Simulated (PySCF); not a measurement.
PySCF was given this input:
```python
from pyscf import gto, scf, mcscf
import numpy

mol = gto.Mole()
mol.atom = '''
    O     0.419742    1.335988    0.185942
    C    -0.054338    0.283115    0.038637
    N     1.009591   -0.914244   -0.162186
    C    -1.419457   -0.234742    0.003078
    H     0.773244   -1.741228    0.398216
    H    -2.113387    0.595587   -0.125765
    H    -1.572434   -0.966171   -0.787665
    H    -1.656404   -0.714842    0.955158
    H     1.939820   -0.564677    0.109659
    H     1.046856   -1.187111   -1.152123
'''
mol.basis = '6-31g*'
mol.charge = 1
mol.spin = 0
mol.verbose = 4
mol.build()

mf = scf.RHF(mol)
mf.kernel()
mc = mcscf.CASSCF(mf, 4, 4)
mc.fix_spin_(ss=0.0)
mc.kernel()
occ = numpy.linalg.eigvalsh(mc.fcisolver.make_rdm1(mc.ci, mc.ncas, mc.nelecas))[::-1]
ss = mc.fcisolver.spin_square(mc.ci, mc.ncas, mc.nelecas)[0]
print('natural occupations', occ.round(4), ' <S^2>', round(ss, 4))
```

Predict the total energy from PySCF with CASSCF(4,4)/6-31G*.

-208.359035 Ha

What is the computed SCF-reference HOMO-LUMO gap (CASSCF(4,4)/6-31G*)?

16.90 eV

Predict the SCF-reference HOMO energy from CASSCF(4,4)/6-31G*.

-18.64 eV

Give the SCF-reference Mulliken (on the basis functions themselves) charges in atom order at the level CASSCF(4,4)/6-31G*.

O1 -0.36, C2 0.71, N3 -0.99, C4 -0.63, H5 0.48, H6 0.30, H7 0.25, H8 0.27, H9 0.49, H10 0.48

What nuclear repulsion energy does CASSCF(4,4)/6-31G* give?

128.0289 Eh

Roughly what does it cost on one core?

around 22 core-seconds (rough).
